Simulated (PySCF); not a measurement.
C₄H₉NO₂.
SMILES: `CCCC[N+](=O)[O-]`

Torsions of this conformer, `[CH3:1][CH2:2][CH2:3][CH2:4][N+:5](=[O:6])[O-:7]`: C1–C2–C3–C4 57°, C2–C3–C4–N5 57°, C3–C4–N5–O6 -119°.

The closed-shell ground state was solved at several levels (PySCF, density fitting, gas phase, non-relativistic). One conformer (not necessarily the lowest) at the PBE0-D3(BJ)/def2-SVP geometry, without solvent, vibrations or thermal averaging.

```csv
level,basis functions,HOMO (eV),LUMO (eV),gap (eV),dipole (D)
"PBE0/6-311+G(2d,p)",243,-8.63,-1.81,6.82,3.71
CAM-B3LYP/pcSseg-1,164,-10.06,-0.49,9.57,3.70
PBE0/6-31G,81,-8.45,-1.73,6.72,3.82
PBE0/6-31G*,116,-8.25,-1.33,6.92,3.50
PBE/pcSseg-1,164,-6.66,-2.74,3.92,3.39
```

**Question.** What might PBE0/STO-3G (44 basis functions) give for the same quantities?

**Answer.** HOMO -4.40 eV, LUMO 2.12 eV, gap 6.52 eV, dipole 2.62 D.

**Question.** Over all these levels, which gives the widest orbital gap and which the narrowest?

**Answer.** CAM-B3LYP/pcSseg-1 (range-separated hybrid) has the widest, 9.57 eV, and PBE/pcSseg-1 (GGA) the narrowest, 3.92 eV. The two share the basis. From the narrowest to the widest the HOMO moves by -3.40 eV and the LUMO by +2.25 eV.

**Question.** How much does the basis alone move the frontier levels among the 4 PBE0 rows (the withheld one included)?

**Answer.** The HOMO by 4.23 eV and the LUMO by 3.93 eV. By rising basis size (HOMO, LUMO in eV): STO-3G -4.40, 2.12; 6-31G -8.45, -1.73; 6-31G* -8.25, -1.33; 6-311+G(2d,p) -8.63, -1.81.

**Question.** How far do the dipole and the HOMO energy spread over the levels?

**Answer.** The dipole runs from 2.62 to 3.82 D (mean 3.46 D) and the HOMO from -10.06 to -4.40 eV.

Wall time of the runs with 16 atoms in the input: PBE0/STO-3G NMR shielding, 3.7 s; PBE0/6-31G NMR shielding, 7.4 s; PBE0/6-31G* NMR shielding, 9.6 s; PBE/pcSseg-1 NMR shielding, 23 s; CAM-B3LYP/pcSseg-1 NMR shielding, 25 s; PBE0/6-311+G(2d,p) NMR shielding, 34 s. They ran on one thread of Intel Xeon 6975P-C. This isn't a like-for-like benchmark. The hosts were shared with other jobs.
